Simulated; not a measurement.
Input (RPA@PBE/def2-QZVPP): A basis named .json is the Basis Set Exchange file of that set.

Input:
```yaml
crystal:
  periodic: [false, false, false]
  atoms:
    - {symbol: Au, position_ang: [-0.23543893, -0.23089208, -0.20701558]}
    - {symbol: O, position_ang: [1.72881556, 1.35808963, 1.44146641]}
    - {symbol: C, position_ang: [0.79485855, 1.22929287, 0.80374993]}
basis:
  gaussian:
    orbitals: def2-QZVPP.json
hamiltonian:
  xc: pbe
magnetization: {spin_polarized: true, initial_magnetization: 1}
correlation: {method: rpa, electrons: outside_noble_gas}
```

End of the output:

```
WARN dft: RAYON_NUM_THREADS=1 ignored (pool sized by the plan → 1); use --threads N
Functional definition: PBE
integrals: 0.38 GiB planned
1311 factors; integrals over basis functions are off by at most 9.8e-4 eV
mean field: 0.94 GiB planned
mean field evaluation 1: about -6769.1871 eV, gradient 4.0e1 eV
mean field evaluation 2: about -6769.1843 eV, gradient 4.0e1 eV
mean field evaluation 4: about -6774.6295 eV, gradient 1.9e1 eV
mean field evaluation 8: about -6776.2061 eV, gradient 4.9e-1 eV
mean field evaluation 16: about -6776.2058 eV, gradient 1.3e-3 eV
mean field -6776.20576427 eV, -249.0209687595 hartree, gradient 9.4e-6 eV, S^2 0.753744; 1 other end points of the search recorded, 0 dependent functions left out
6 core orbitals not correlated
reference -6734.98013136 eV, -247.5059546940 hartree; 11, 10 occupied and 185, 186 virtual orbitals, 1311 factors
Total energy: -6766.41671104 eV, -248.6612276886 hartree
```
